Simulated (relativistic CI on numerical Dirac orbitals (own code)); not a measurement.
Method of calculation: Dirac-Coulomb-Breit CI, separate exchange-only KLI orbitals for each configuration, model QED (radiative potential, 1s self-energy scaled to tabulated hydrogen-like ionisation energies), unscaled Slater integrals (own radial code, finite nucleus).

The strongest absorption lines from the ground level of an ion, among the configurations computed and to levels below about 1210 eV (vacuum wavelength in nm, gf): 1.0451 (1.4), 2.6004 (1.7), 2.6096 (3.3), 2.6273 (3.7), 2.6357 (8.4), 2.6517 (2.5), 3.2662 (0.89), 3.2694 (1.1).

Question: Which ion is it?
A. Md56+
B. Sg61+
C. Rg66+
D. Md58+

Answer: A. Md56+ has 45 electrons and the ground level 4s2 4p6 4d9 2D_5/2; the strongest line goes to 4s2 4p6 4d8 4f 2F°_7/2. The pattern of lines fixes the number of electrons, and along that sequence the line energies rise steadily with the charge (about as its square where n changes within one kind of shell, about linearly where n is kept but much faster in heavy ions where fine structure, which grows about as Z⁴, sets the gap, and irregularly where shells cross), which fixes Z. Configurations outside the model, such as inner-shell arrays, can give stronger lines. At this charge energies of transitions that change n are usually good to better than 1 %, and those within a shell (Δn = 0) to a few per cent.

LS names give the leading component of a level, which can be under half, so a name can repeat, a term be missing and a line seem to break the LS rules.

The run behind this took 0.87 s on one thread of Intel Xeon Platinum 8375C (Ice Lake). The host was shared with other jobs, which can slow a run.
